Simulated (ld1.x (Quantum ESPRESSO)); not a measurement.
**Pseudopotential generation for Lr: RRKJ, BLYP, scalar-relativistic.**

ld1.x (Quantum ESPRESSO) 7.5 input, shortened:

```
&input
   title='Lr', zed=103., rel=1, dft='BLYP', iswitch=3,
   config='[Rn] 5f14 6d0 7s2 7p0.75'
 /
 &inputp
   pseudotype=2, tm=.false., lloc=0,
   nlcc=.true., rcore=1.25
 /
4
6P  2  1   6.00   0.00  2.60  2.60  0.0
6D  3  2   0.00   0.00  3.35  3.35  0.0
5F  4  3  14.00   0.00  1.40  1.40  0.0
6S  1  0   2.00   0.00  1.25  1.25  0.0
 &test
   configts(1)='5f14 6s2 6p6 6d0 7s2 7p0.75'
 /
```

Occupied shells without a wave of their own: 7p, 7s. They enter only through the test configuration that unscreens the potential, and ld1.x also counts them in the model core charge.

Poles of the logarithmic derivatives, all-electron (AE) and pseudo (PS). s: poles at -5.5, 0.2, 4.6 (AE) and -5.5, 0.1, 4.5 (PS) Ry. p: poles at -2.4, 1.4 (AE) and -2.4, 1.3 (PS) Ry. d: poles at 0.0, 3.3 (AE) and 0.0, 3.6 (PS) Ry. f: poles at -1.1, 2.1 (AE) and -1.1, 2.2 (PS) Ry. Test radius 3.66 bohr.

- Cutoffs needed: 140 Ry and 200 Ry (the cutoffs (Ry, on a coarse ladder) from which the occupation-weighted sum of valence levels, in a spherical-Bessel basis at the reference potential, stays within 10 and 1 mRy of its value at 400 Ry)
- Ghost test: no extra level below or beside the all-electron valence levels (p, d, f, s tested) (spherical-Bessel basis up to 400 Ry, 20 bohr box)
- Largest excitation error: -1139 meV (all-electron minus pseudo) for 5f14 6s2 6p6 6d0 7s0 7p0, out of 7 test configurations

ld1.x takes every shell without a wave as core, so the model core holds the 7p, 7s electrons as well and exchange and correlation see them twice. This cancels in the reference configuration, but the file is broken for other ones, and its errors say nothing about a proper core correction.

Run time: the calculation behind this needed 3 s of wall time on one thread (processor not recorded).
